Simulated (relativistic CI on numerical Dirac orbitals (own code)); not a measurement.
# Radial parameters of Lv LXXXIV

Computed by Dirac-Coulomb-Breit CI, orbitals from a KLI potential per configuration, model QED (radiative potential, 1s self-energy scaled to tabulated hydrogen-like ionisation energies up to Z = 110 and extrapolated), unscaled Slater integrals (own radial code, finite nucleus).

Slater integrals F^k, G^k are unscaled and averaged over j, outside the closed core [Ar] 3d10; ζ comes from projecting the Hamiltonian with its Breit term on Σ l·s of the shell.

- 4s2.4p3: F^2(4p,4p) = 455150, ζ(4p) = 6.3479e+06 cm⁻¹; <r>(4p) = 0.2142, <r^2>(4p) = 0.05262 (bohr units).
- 4s2.4p2.4d: F^2(4p,4p) = 455130, ζ(4p) = 6.3527e+06, F^2(4p,4d) = 451180, G^1(4p,4d) = 544510, G^3(4p,4d) = 349380, ζ(4d) = 649210 cm⁻¹; <r>(4p) = 0.2142, <r^2>(4p) = 0.05262, <r>(4d) = 0.2166, <r^2>(4d) = 0.05393 (bohr units).
- 4s.4p4: F^2(4p,4p) = 455170, G^1(4s,4p) = 580980, ζ(4p) = 6.344e+06 cm⁻¹; <r>(4s) = 0.1982, <r^2>(4s) = 0.04456, <r>(4p) = 0.2142, <r^2>(4p) = 0.05261 (bohr units).

Averages of the first 10 configurations, taken without configuration mixing, which lowers the lowest level and can move excited configurations by several eV; other configurations of the list can lie among them:

```
Configuration  Parity  States  Average energy above the lowest level (eV)
      4s2.4p3     odd      20                                      1180.2
   4s2.4p2.4d    even     150                                      2017.0
       4s.4p4    even      30                                      2199.4
   4s2.4p.4d2     odd     270                                      2859.9
   4s2.4p2.4f     odd     210                                      2474.8
          4p5     odd       6                                      3239.2
    4s.4p3.4d     odd     400                                      3027.6
   4s2.4p.4f2     odd     546                                      3772.1
    4s.4p3.4f    even     560                                      3485.3
 4s2.4p.4d.4f    even     840                                      3313.2
```

Run time: the calculation behind this needed 0.77 s on one thread (processor not recorded).
